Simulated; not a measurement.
C2H5O, doublet, at a GFN2-xTB geometry; CCSD/3-21G.

A correct input:

The program was given this input:
Input:
```yaml
crystal:
  periodic: [false, false, false]
  atoms:
    - {symbol: C, position_ang: [1.04702423, -0.59223895, -0.00777807]}
    - {symbol: C, position_ang: [-0.03347402, 0.48724638, -0.00125755]}
    - {symbol: O, position_ang: [-1.28388096, 0.10423663, 0.01153808]}
    - {symbol: H, position_ang: [0.14630463, 1.19711565, 0.84988787]}
    - {symbol: H, position_ang: [0.13049038, 1.19161575, -0.86013050]}
    - {symbol: H, position_ang: [2.03677195, -0.14399609, -0.01837294]}
    - {symbol: H, position_ang: [0.94621468, -1.22151079, 0.87382587]}
    - {symbol: H, position_ang: [0.92996477, -1.22716220, -0.88330116]}
basis:
  gaussian:
    orbitals: 3-21G.json
magnetization: {spin_polarized: true, initial_magnetization: 1}
correlation: {method: ccsd}
```
The basis file holds 3-21G in the JSON format of the Basis Set Exchange.

It converges to -152.90195 Eh.

Edit:
```diff
 correlation: {method: ccsd}
+total_charge: 0.5
```

Question: What does the program do after this edit?

Answer: The charge isn't a whole number. The program stops before any SCF cycle: `Error: invalid value for 'total_charge': a molecule in open space takes a whole number`.

Edit:
```diff
   gaussian:
-    orbitals: 3-21G.json
+  orbitals: 3-21G.json
 magnetization: {spin_polarized: true, initial_magnetization: 1}
```

Question: What happens when this is run?

Answer: The block under gaussian lost its indent. The program stops before any SCF cycle: `Error: YAML parse error: error: line 13 column 11: 'gaussian:' is empty; name the basis at 'orbitals', or remove the key`.

Edit:
```diff
 correlation: {method: ccsd}
+accuracy: tight
```

Question: Predict the outcome of the edited job.

Answer: accuracy has a value that isn't offered. The program stops before any SCF cycle: `Error: YAML parse error: error: line 17 column 1: unknown variant 'tight', expected one of low, medium, high`.

Edit:
```diff
   gaussian:
-    orbitals: 3-21G.json
+    orbital: 3-21G.json
 magnetization: {spin_polarized: true, initial_magnetization: 1}
```

Question: Predict the outcome of the edited job.

Answer: A key is misspelt. The program stops before any SCF cycle: `Error: YAML parse error: error: line 14 column 5: unknown field 'orbital', expected one of orbitals, fitting, final_grid, nuclear_model, ghost_atoms, point_charges, symmetry_tolerance_ang, pivot_positions_ang, initial_orbitals, maximum_overlap, occupation`.
